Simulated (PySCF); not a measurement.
This PySCF input asks for the NMR shieldings of SMILES C#C[C@@H]1CC[SiH2][C@H]1Br, C$_{6}$H$_{9}$BrSi; the geometry comes from GFN2-xTB.

```python
import basis_set_exchange as bse
import numpy as np
from pyscf import gto, dft
from pyscf.prop import nmr

atoms = """
C     2.348133   -1.197902   -0.924669
C     1.509431   -0.905113   -0.122691
C     0.495509   -0.520408    0.841618
C    -0.888546   -0.998338    0.384302
C    -1.278872   -0.215912   -0.873977
Si   -0.578736    1.537431   -0.619827
C     0.460209    1.006660    0.905378
Br   -0.448948    1.578543    2.559218
H     3.082303   -1.474716   -1.620880
H     0.754365   -0.958601    1.813624
H    -0.881684   -2.074352    0.200498
H    -1.604328   -0.797684    1.184765
H    -0.820686   -0.680252   -1.747629
H    -2.355922   -0.246287   -1.026034
H     0.309522    1.986453   -1.692323
H    -1.569944    2.544997   -0.251256
H     1.461196    1.427512    0.979972
"""
names = dict.fromkeys(["C", "Si", "Br", "H"], "pcSseg-1")
basis = {el: gto.basis.parse(bse.get_basis(n, elements=[el], fmt="nwchem")) for el, n in names.items()}
mol = gto.M(atom=atoms, basis=basis, charge=0, verbose=0)
mf = dft.RKS(mol, xc="PBE0")
mf.grids.level = 2
mf.grids.alignment = dft.numint.BLKSIZE   # the property module wants whole blocks of grid points
mf.conv_tol = 1e-9
mf.kernel()

calc = nmr.RKS(mf)   # GIAO
C = mf.mo_coeff
Co = C[:, mf.mo_occ > 0]
resp = mf.gen_response(singlet=True, hermi=2)
def vind(x):   # induced exchange potential for any number of trial vectors
    d = np.einsum("pi,xij,qj->xpq", C, 2 * x.reshape(-1, C.shape[1], Co.shape[1]), Co, optimize=True)
    return np.einsum("xpq,pi,qj->xij", resp(d - d.transpose(0, 2, 1)), C, Co, optimize=True).ravel()
mo1, _ = nmr.rhf.solve_mo1(calc, with_cphf=vind)
sigma = calc.kernel(mo1)
for i, s in enumerate(sigma):   # ppm
    w = np.linalg.eigvalsh((s + s.T) / 2)
    print("%2d %-2s iso %8.1f  s11 %8.1f  s22 %8.1f  s33 %8.1f" % (i, mol.atom_pure_symbol(i), w.mean(), *w))
```

Problem. Give the expected output.

Solution. 
```
 0 C  iso    106.2  s11     34.1  s22     42.8  s33    241.8
 1 C  iso     97.3  s11    -10.9  s22      4.7  s33    298.1
 2 C  iso    143.2  s11    127.8  s22    144.8  s33    157.0
 3 C  iso    153.9  s11    129.1  s22    160.5  s33    172.1
 4 C  iso    180.9  s11    162.8  s22    179.2  s33    200.8
 5 Si iso    362.5  s11    306.1  s22    367.1  s33    414.4
 6 C  iso    140.3  s11    111.5  s22    142.7  s33    166.8
 7 Br iso   2162.1  s11   1475.6  s22   2044.2  s33   2966.5
 8 H  iso     30.0  s11     24.6  s22     24.9  s33     40.6
 9 H  iso     28.5  s11     23.1  s22     28.5  s33     34.0
10 H  iso     29.6  s11     24.6  s22     27.1  s33     37.1
11 H  iso     29.4  s11     24.4  s22     29.1  s33     34.7
12 H  iso     30.3  s11     25.5  s22     27.4  s33     38.1
13 H  iso     30.7  s11     25.9  s22     26.9  s33     39.2
14 H  iso     26.9  s11     23.5  s22     24.2  s33     33.1
15 H  iso     27.3  s11     22.8  s22     26.4  s33     32.8
16 H  iso     28.1  s11     21.0  s22     28.5  s33     34.7
```

These numbers come from an equivalent density-fitted implementation of the same equations, which agrees with the script to about 0.01 ppm for H and up to a few tenths of a ppm for heavy atoms, so last digits may differ.

Relativistic effects, spin–orbit coupling among them, are left out; they matter for Br and for the light atoms bonded to it.

Size and cost of the density-fitted run: 212 basis functions, 82 s wall time on 1 thread of an Intel Xeon, shared host; peak memory 1.1 GiB.
